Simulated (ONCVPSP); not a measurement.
thorium: ONCV pseudisation with PBE, scalar-relativistic reference atom.

ONCVPSP 4.0.1 was run on this input:

```
# ATOM AND REFERENCE CONFIGURATION
# atsym  z   nc   nv     iexc    psfile
  Th 90.00   13    4        4      upf
#
#   n    l    f
    1    0    2.00
    2    0    2.00
    2    1    6.00
    3    0    2.00
    3    1    6.00
    3    2   10.00
    4    0    2.00
    4    1    6.00
    4    2   10.00
    4    3   14.00
    5    0    2.00
    5    1    6.00
    5    2   10.00
    6    0    2.00
    6    1    6.00
    6    2    2.00
    7    0    2.00
#
# PSEUDOPOTENTIAL AND OPTIMIZATION
# lmax
    3
#
#   l,   rc,      ep,       ncon, nbas, qcut
    0    2.95    0.00    4    8    3.20
    1    2.45    0.00    3    7    4.40
    2    4.00    0.00    4    8    4.60
    3    3.70    0.05    5    8    2.60
#
# LOCAL POTENTIAL
# lloc, lpopt,  rc(5),   dvloc0
    4    1    1.85    3.00
#
# VANDERBILT-KLEINMAN-BYLANDER PROJECTORs
# l, nproj, debl
    0    2    2.40
    1    2    0.40
    2    3    0.70
    3    2    0.50
#
# MODEL CORE CHARGE
# icmod, fcfact, rcfact
    3    2.50    1.25
#
# LOG DERIVATIVE ANALYSIS
# epsh1, epsh2, depsh
   -3.00    5.00    0.02
#
# OUTPUT GRID
# rlmax, drl
    6.00    0.01
#
# TEST CONFIGURATIONS
# ncnf
    4
# nvcnf
#   n    l    f
    4
    6    0    2.00
    6    1    6.00
    6    2    2.00
    7    0    1.00
#
    4
    6    0    2.00
    6    1    6.00
    6    2    2.00
    7    0    0.00
#
    4
    6    0    2.00
    6    1    6.00
    6    2    1.00
    7    0    0.00
#
    4
    6    0    2.00
    6    1    6.00
    6    2    3.00
    7    0    0.00
#
```

Command:

```bash
oncvpsp.x < Th.dat > Th.out
```

The program printed (shortened: citation, most of the input echo, consistency checks and plot data are left out):

```
ONCVPSP  (Optimized Norm-Conservinng Vanderbilt PSeudopotential)
scalar-relativistic version 4.0.1

#   n    l    f        energy (Ha)
    1    0    2.00    -4.0447726E+03
    2    0    2.00    -7.5002768E+02
    2    1    6.00    -6.2731186E+02
    3    0    2.00    -1.8798096E+02
    3    1    6.00    -1.5373640E+02
    3    2   10.00    -1.2311314E+02
    4    0    2.00    -4.7265239E+01
    4    1    6.00    -3.6074796E+01
    4    2   10.00    -2.4498755E+01
    4    3   14.00    -1.2105413E+01
    5    0    2.00    -1.0409848E+01
    5    1    6.00    -7.0031637E+00
    5    2   10.00    -3.3403573E+00
    6    0    2.00    -1.6863240E+00
    6    1    6.00    -8.5732192E-01
    6    2    2.00    -1.1335384E-01
    7    0    2.00    -1.6218863E-01

Reference configufation results
  iterations    23
  all-electron total energy (Ha)   -2.64476124D+04

Begin loop to  construct optimized pseudo wave functions
and semi-local pseudopoentials for all angular momenta

Calculating optimized projector #   1

 for l=   0

    Fraction of norm inside rc  0.990869
    Optimizing pswf for qcut=   3.20 a_B^-1,  ecut=   5.13 Ha
    Residual kinetic energy error=  2.31D-05 Ha

    Energy error per electron        Cutoff
         Ha          eV             Ha
         0.01000     0.27211        2.17
         0.00100     0.02721        2.94
         0.00010     0.00272        3.90
         0.00001     0.00027       13.48

Calculating optimized projector #   2

 for l=   0

    Fraction of norm inside rc  0.194676
    Optimizing pswf for qcut=   3.20 a_B^-1,  ecut=   5.13 Ha
    Residual kinetic energy error=  2.65D-04 Ha

    Energy error per electron        Cutoff
         Ha          eV             Ha
         0.01000     0.27211        1.89
         0.00100     0.02721        2.86
         0.00010     0.00272        9.55
         0.00001     0.00027       25.55

WARNING wellstate: negative energy specified for n= 7 l=  1
WARNING scattering state with energy  0.25000000
WARNING will be used for the first projector

   Wellstate for l =  1  n =  7
     eigenvalue =   0.2500
     asymptotic potential =   0.7500
     half-point radius =  4.3937

Calculating optimized projector #   1

 for l=   1

    Fraction of norm inside rc  0.834472
    Optimizing pswf for qcut=   4.40 a_B^-1,  ecut=   9.69 Ha
    Residual kinetic energy error=  3.61D-05 Ha

    Energy error per electron        Cutoff
         Ha          eV             Ha
         0.01000     0.27211        3.17
         0.00100     0.02721        6.30
         0.00010     0.00272        8.89
         0.00001     0.00027       26.15

Calculating optimized projector #   2

 for l=   1

    Fraction of norm inside rc  0.136420
    Optimizing pswf for qcut=   4.40 a_B^-1,  ecut=   9.69 Ha
    Residual kinetic energy error=  9.13D-05 Ha

    Energy error per electron        Cutoff
         Ha          eV             Ha
         0.01000     0.27211        3.19
         0.00100     0.02721        6.79
         0.00010     0.00272        9.64
         0.00001     0.00027       23.26

   Wellstate for l =  2  n =  8
     eigenvalue =   0.5866
     asymptotic potential =   1.0866
     half-point radius =  8.3216

   Wellstate for l =  2  n =  9
     eigenvalue =   1.2866
     asymptotic potential =   1.7866
     half-point radius =  7.5163

Calculating optimized projector #   1

 for l=   2

    Fraction of norm inside rc  0.784575
    Optimizing pswf for qcut=   4.60 a_B^-1,  ecut=  10.56 Ha
    Residual kinetic energy error=  1.00D-09 Ha

    Energy error per electron        Cutoff
         Ha          eV             Ha
         0.01000     0.27211        3.33
         0.00100     0.02721        4.74
         0.00010     0.00272        6.03
         0.00001     0.00027        7.07

Calculating optimized projector #   2

 for l=   2

    Fraction of norm inside rc  0.221576
    Optimizing pswf for qcut=   4.60 a_B^-1,  ecut=  10.56 Ha
    Residual kinetic energy error=  6.30D-10 Ha

    Energy error per electron        Cutoff
         Ha          eV             Ha
         0.01000     0.27211        3.45
         0.00100     0.02721        4.82
         0.00010     0.00272        6.08
         0.00001     0.00027        7.04

Calculating optimized projector #   3

 for l=   2

    Fraction of norm inside rc  0.244417
    Optimizing pswf for qcut=   4.60 a_B^-1,  ecut=  10.56 Ha
    Residual kinetic energy error=  4.07D-09 Ha

    Energy error per electron        Cutoff
         Ha          eV             Ha
         0.01000     0.27211        4.08
         0.00100     0.02721        5.30
         0.00010     0.00272        6.36
         0.00001     0.00027        7.21

WARNING wellstate: localized bound state found for n= 5 l= 3
WARNING this state with energy -0.13981860
WARNING will be used for the first projector

   Wellstate for l =  3  n =  6
     eigenvalue =   0.3602
     asymptotic potential =   0.8602
     half-point radius =  5.8166

Calculating optimized projector #   1

 for l=   3

    Fraction of norm inside rc  0.976895
    Optimizing pswf for qcut=   2.60 a_B^-1,  ecut=   3.37 Ha
    Residual kinetic energy error=  6.00D-01 Ha

    Energy error per electron        Cutoff
         Ha          eV             Ha
         0.01000     0.27211       17.05
         0.00100     0.02721       19.41
         0.00010     0.00272       21.82
         0.00001     0.00027       27.10

Calculating optimized projector #   2

 for l=   3

    Fraction of norm inside rc  0.313338
    Optimizing pswf for qcut=   2.60 a_B^-1,  ecut=   3.37 Ha
    Residual kinetic energy error=  3.16D-01 Ha

    Energy error per electron        Cutoff
         Ha          eV             Ha
         0.01000     0.27211        7.64
         0.00100     0.02721       18.08
         0.00010     0.00272       21.85
         0.00001     0.00027       24.41

Construct Vanderbilt / Kleinmman-Bylander projectors

B matrix Hermiticity error, ll=   0
   1   2    1.4326E-04

  Orthonormal projector coefficients  2.0086E+00  6.9051E-01

B matrix Hermiticity error, ll=   1
   1   2    1.1992E-04

  Orthonormal projector coefficients  2.2701E+00  5.9862E-01

B matrix Hermiticity error, ll=   2
   1   2   -3.1178E-05
   1   3    5.5557E-05
   2   3    3.1586E-05

  Orthonormal projector coefficients  1.7165E+00  4.6916E-01  2.8975E-02

B matrix Hermiticity error, ll=   3
   1   2    4.8596E-05

  Orthonormal projector coefficients -3.8476E+00 -1.8736E+00

Model core correction analysis
  based on d2Exc/dn_idn_j

d2excae - all-electron derivatives

   -2.454047D-02   -1.958809D-02   -5.621193D-03   -1.621668D-03
   -1.958805D-02   -2.108833D-02   -1.048571D-02   -3.033175D-03
   -5.621084D-03   -1.048564D-02   -1.595622D-02   -1.420361D-02
   -1.621489D-03   -3.032568D-03   -1.420137D-02   -2.079704D-02

d2excps - pseudofunction derivatives with no core correction

   -4.395527D-02   -2.389858D-02   -6.517727D-03   -3.944199D-03
   -2.390009D-02   -2.364617D-02   -1.118285D-02   -3.503337D-03
   -6.517910D-03   -1.118281D-02   -1.584422D-02   -1.426782D-02
   -3.945303D-03   -3.502715D-03   -1.426559D-02   -2.105846D-02

rms 2nd derivative error    5.211503E-03

rmatch, rhocmatch    1.3581    2.7565

Teter function model core charge with specified parameters

d2excps - pseudofunction derivatives with core correction

   -3.047569D-02   -1.961278D-02   -5.959388D-03   -2.581530D-03
   -1.961279D-02   -2.179827D-02   -1.098291D-02   -3.153727D-03
   -5.959318D-03   -1.098289D-02   -1.587092D-02   -1.422883D-02
   -2.581470D-03   -3.153092D-03   -1.422660D-02   -2.090877D-02

rms 2nd derivative error    1.548150E-03

Pseudoatom total energy  -36.505519

Diagnostic tests using Vanderbilt-Kleinman-Bylander pseudopotentials
  1 or more projectors used as specified by nproj input data

   l    rcore       rmatch      e in        delta e   norm test  slope test

   0   2.9558133   3.0455582  -1.6863240   0.0000005   1.0001364   1.0001232
   0   2.9558133   3.0455582  -0.1621886   0.0000002   1.0000209   1.0000164

   1   2.4554981   2.5300523  -0.8573219   0.0000272   1.0001106   1.0001481
   1   2.4554981   2.5300523   0.2500000   0.0000074   1.0002070   1.0002070

   2   4.0102737   4.1320343  -0.1133538  -0.0000000   1.0000335   1.0000367
   2   4.0102737   4.1320343   0.5866462   0.0000035   1.0000785   1.0000785
   2   4.0102737   4.1320343   1.2866462   0.0000024   1.0001328   1.0001328

   3   3.7102252   3.8228757  -0.1398186  -0.0000002   1.0001349   1.0001370
   3   3.7102252   3.8228757   0.3601814   0.0000025   1.0000664   1.0000664

 Testing for bound ghosts
   n   l    E NL Schr. Eq   E Basis Diag.   E Cutoff

   1   0       -1.686323       -1.686323     30.48
   2   0       -0.162188       -0.159191     30.48

   2   1       -0.857295       -0.857317     37.06

   3   2       -0.113354       -0.113299     27.59

   4   3       -0.139819       -0.139756     28.36

 Testing for highly-localized positive-energy ghosts
       l    <radius>/rc     E Basis Diag.   E Cutoff

Test configuration 0

   n   l     f        eae           eps        diff
   1   0  2.0000-4044.77262417
   2   0  2.0000 -750.02767803
   2   1  6.0000 -627.31186251
   3   0  2.0000 -187.98095649
   3   1  6.0000 -153.73640366
   3   2 10.0000 -123.11313546
   4   0  2.0000  -47.26523905
   4   1  6.0000  -36.07479556
   4   2 10.0000  -24.49875477
   4   3 14.0000  -12.10541337
   5   0  2.0000  -10.40984848
   5   1  6.0000   -7.00316370
   5   2 10.0000   -3.34035729
   6   0  2.0000   -1.68632397   -1.68632346    5.05D-07
   6   1  6.0000   -0.85732192   -0.85729474    2.72D-05
   6   2  2.0000   -0.11335384   -0.11335386   -2.06D-08
   7   0  2.0000   -0.16218863   -0.16218844    1.94D-07

    Total energies and differences
      AE_ref= -2.64476124D+04  AE_tst= -2.64476124D+04  dif=  0.00D+00
      PS_ref= -3.65055187D+01  PS_tst= -3.65055187D+01  dif=  1.28D-13
      PSP excitation error= -1.28D-13

Test configuration 1

   n   l     f        eae           eps        diff
   1   0  2.0000-4044.99569928
   2   0  2.0000 -750.24990932
   2   1  6.0000 -627.53409367
   3   0  2.0000 -188.20326406
   3   1  6.0000 -153.95871245
   3   2 10.0000 -123.33538833
   4   0  2.0000  -47.48758029
   4   1  6.0000  -36.29712088
   4   2 10.0000  -24.72105351
   4   3 14.0000  -12.32771647
   5   0  2.0000  -10.63197385
   5   1  6.0000   -7.22516764
   5   2 10.0000   -3.56201572
   6   0  2.0000   -1.90733958   -1.90951135   -2.17D-03
   6   1  6.0000   -1.07788458   -1.07803004   -1.45D-04
   6   2  2.0000   -0.31794368   -0.31767600    2.68D-04
   7   0  1.0000   -0.34753966   -0.34781408   -2.74D-04

    Total energies and differences
      AE_ref= -2.64476124D+04  AE_tst= -2.64473593D+04  dif=  2.53D-01
      PS_ref= -3.65055187D+01  PS_tst= -3.62522449D+01  dif=  2.53D-01
      PSP excitation error= -2.02D-04

Test configuration 2

   n   l     f        eae           eps        diff
   1   0  2.0000-4045.25366656
   2   0  2.0000 -750.50681002
   2   1  6.0000 -627.79098846
   3   0  2.0000 -188.46018540
   3   1  6.0000 -154.21563114
   3   2 10.0000 -123.59225169
   4   0  2.0000  -47.74443584
   4   1  6.0000  -36.55393882
   4   2 10.0000  -24.97782733
   4   3 14.0000  -12.58449055
   5   0  2.0000  -10.88823896
   5   1  6.0000   -7.48116931
   5   2 10.0000   -3.81739621
   6   0  2.0000   -2.16075220   -2.16628122   -5.53D-03
   6   1  6.0000   -1.32890912   -1.32948619   -5.77D-04
   6   2  2.0000   -0.54738797   -0.54682675    5.61D-04

    Total energies and differences
      AE_ref= -2.64476124D+04  AE_tst= -2.64469116D+04  dif=  7.01D-01
      PS_ref= -3.65055187D+01  PS_tst= -3.58038577D+01  dif=  7.02D-01
      PSP excitation error= -8.69D-04

Test configuration 3

   n   l     f        eae           eps        diff
   1   0  2.0000-4045.61028006
   2   0  2.0000 -750.86517096
   2   1  6.0000 -628.14930895
   3   0  2.0000 -188.81771524
   3   1  6.0000 -154.57312420
   3   2 10.0000 -123.94999078
   4   0  2.0000  -48.10096876
   4   1  6.0000  -36.91035753
   4   2 10.0000  -25.33421126
   4   3 14.0000  -12.94081823
   5   0  2.0000  -11.24251011
   5   1  6.0000   -7.83476272
   5   2 10.0000   -4.17006466
   6   0  2.0000   -2.50558719   -2.50977308   -4.19D-03
   6   1  6.0000   -1.66203459   -1.66246497   -4.30D-04
   6   2  1.0000   -0.84059150   -0.84044467    1.47D-04

    Total energies and differences
      AE_ref= -2.64476124D+04  AE_tst= -2.64462200D+04  dif=  1.39D+00
      PS_ref= -3.65055187D+01  PS_tst= -3.51126367D+01  dif=  1.39D+00
      PSP excitation error= -5.27D-04

Test configuration 4

   n   l     f        eae           eps        diff
   1   0  2.0000-4044.94570493
   2   0  2.0000 -750.19767153
   2   1  6.0000 -627.48188375
   3   0  2.0000 -188.15142019
   3   1  6.0000 -153.90688574
   3   2 10.0000 -123.28336791
   4   0  2.0000  -47.43614284
   4   1  6.0000  -36.24569706
   4   2 10.0000  -24.66959341
   4   3 14.0000  -12.27628307
   5   0  2.0000  -10.58097390
   5   1  6.0000   -7.17422181
   5   2 10.0000   -3.51080021
   6   0  2.0000   -1.85766042   -1.86477762   -7.12D-03
   6   1  6.0000   -1.03329276   -1.03434316   -1.05D-03
   6   2  3.0000   -0.28738828   -0.28688767    5.01D-04

    Total energies and differences
      AE_ref= -2.64476124D+04  AE_tst= -2.64473257D+04  dif=  2.87D-01
      PS_ref= -3.65055187D+01  PS_tst= -3.62174518D+01  dif=  2.88D-01
      PSP excitation error= -1.45D-03
```

The run took about 8 s on one core of a shared server CPU.
